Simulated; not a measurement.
Species: BP₂H₅, charge 0, singlet. BP2H5 (SMILES B(P)P).
B3LYP-D3(BJ)/def2-TZVP minimum from the program:
```
B
H 1 1.1906
P 1 1.8820 2 117.06
H 3 1.4111 1 100.73 2 46.46
H 3 1.4119 4 98.37 1 -104.90
P 1 1.8820 2 117.06 3 -164.56
H 6 1.4111 1 100.73 2 -46.46
H 6 1.4119 7 98.37 1 104.90
```
Charge 0, spin multiplicity 1.

Quantity: atomisation energy (electronic, to ground-state atoms), in kcal/mol. UHF or UKS for unpaired electrons; spin-orbit terms are left out. CBS(X,Y): correlation extrapolated as X^-3, Hartree-Fock from the larger set. A bracket is a step between two methods taken in the basis named. The functionals are non-relativistic, so their misses hold any scalar relativity. Double hybrids freeze cores in their MP2 part. 'core' is core correlation in cc-pwCVTZ (1s frozen past Ne), 'X2C' scalar relativity in cc-pVTZ-DK, both at CCSD(T). Where a partner has so few electrons that a lower coupled-cluster level is exact, that level stands in.

CCSD(T)/CBS(cc-pV(T+d)Z,cc-pV(Q+d)Z) + [CCSDT(Q) - CCSD(T)]/cc-pV(D+d)Z + core + X2C gives 553.5 kcal/mol.

### Question
What does PBE/def2-TZVPD give here, and how do the other levels compare?

### Answer
PBE gives 558.0 kcal/mol, 4.5 kcal/mol above it. Differences of the others: B3LYP/def2-TZVPD 2.0; wB97M-V/def2-TZVPD 7.3; B2PLYP/def2-TZVPD -7.4; CCSD(T)/CBS(cc-pV(T+d)Z,cc-pV(Q+d)Z) + core + X2C -0.8 kcal/mol. Nearer than PBE: B3LYP/def2-TZVPD, CCSD(T)/CBS(cc-pV(T+d)Z,cc-pV(Q+d)Z) + core + X2C.
